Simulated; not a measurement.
Results of a calculation; reference values are marked as such.
Valence configurations of the bohrium ion Bh+ (all share [Rn]). Code: a radial shooting solver on a logarithmic mesh with Libxc functionals. Model: scalar-relativistic Kohn-Sham, BLYP, spin-unpolarised, spherical densities, finite nucleus; Fermi nuclear charge, rms radius 5.97 fm (estimated from 0.836 A^(1/3) + 0.57 fm). Energies are relative to 5f14 6d4 7s2; eigenvalues in eV.

valence               E (eV)    e(5f)    e(6d)   e(7p)    e(7s)
5f14 6d4 7s2           0.000  -45.551  -12.862       -  -14.856
5f14 6d4 7s1 7p1       8.029  -47.519  -14.487  -7.885  -16.133
5f14 6d5 7s1           2.185  -43.879  -11.870       -  -14.253
5f13 6d4 7s2 7p1      42.832  -55.390  -16.882  -8.334  -17.291
5f13 6d5 7s2          35.131  -51.466  -14.043       -  -15.317
5f14 6d4 7s0.5 7p1.5  12.204  -48.469  -15.262  -8.273  -16.731
5f13.5 6d4.5 7s2      16.973  -48.505  -13.457       -  -15.094
5f13 6d5 7s1 7p1      43.487  -53.447  -15.712  -8.038  -16.618
5f13.5 6d4 7s2 7p0.5  20.348  -50.429  -14.848  -7.697  -16.079
5f14 6d3 7s2 7p1       6.612  -49.365  -15.582  -8.169  -16.777

NIST lists [Rn] 5f14 6d4 7s2 as the ground configuration; this level of theory agrees among the configurations tried. The energies are those of spherical spin-averaged densities, not of single terms.

Timing: 10 timed runs behind this took 0.18 to 0.26 s of wall time each (median 0.22 s), on one thread (processor not recorded).
